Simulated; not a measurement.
The aim was a calculation of C2HO (SMILES [CH]=C=O), doublet, at a GFN2-xTB geometry with MP2/def2-SVP.

The input:
Input:
```yaml
crystal:
  periodic: [false, false, false]
  atoms:
    - {symbol: C, position_ang: [0.02096193, -0.29118014, -1.19660672]}
    - {symbol: C, position_ang: [0.00440730, 0.00402097, 0.01711055]}
    - {symbol: H, position_ang: [0.10767277, -0.53985429, -2.20994473]}
    - {symbol: O, position_ang: [-0.03248602, 0.28285117, 1.16086522]}
basis:
  gaussian:
    orbitals: def2-SVP
correlation: {method: mp2}
```

The log (banner, timings and long lists left out):

```
Functional definition: HF
471 factors; integrals over basis functions are off by at most 1.3e-3 eV
mean field evaluation 1: about -4106.1379 eV, gradient 2.5e1 eV
mean field evaluation 2: about -4106.2101 eV, gradient 2.5e1 eV
mean field evaluation 4: about -4107.6344 eV, gradient 4.6e0 eV
mean field evaluation 8: about -4107.6962 eV, gradient 2.9e-1 eV
mean field evaluation 16: about -4107.2927 eV, gradient 8.4e0 eV
mean field evaluation 32: about -4107.6972 eV, gradient 1.5e-2 eV
mean field evaluation 64: about -4107.6982 eV, gradient 9.4e-4 eV
mean field evaluation 96: about -4107.6885 eV, gradient 1.2e0 eV
mean field -4107.69821856 eV, -150.9551252344 hartree, gradient 1.6e-6 eV, S^2 0.750000; 6 other end points of the search recorded, 0 dependent functions left out
mean field evaluation 128: about -4107.9726 eV, gradient 6.9e-3 eV
mean field evaluation 160: about -4107.9717 eV, gradient 7.3e-3 eV
mean field evaluation 192: about -4107.9719 eV, gradient 2.1e-1 eV
3 core orbitals not correlated
reference -4107.69821856 eV, -150.9551252344 hartree; 8, 7 occupied and 36, 37 virtual orbitals, 471 factors
second order -11.17335017 eV of doubles, -0.08179763 eV of singles
Total energy: -4118.95336636 eV, -151.3687442870 hartree
```

**Question.** What went wrong, and how is it mended?

**Answer.** The magnetization block was left out for an open shell. The run ends without an error, but with the result of another method (restricted open-shell): -151.36874 Eh against -151.36192 Eh for the correct input (-4.28 kcal/mol). Signs: <S^2> 0.75 in place of 0.83. Mend: spin_polarized with the unpaired electrons.
```diff
     orbitals: def2-SVP
+magnetization: {spin_polarized: true, initial_magnetization: 1}
 correlation: {method: mp2}
```
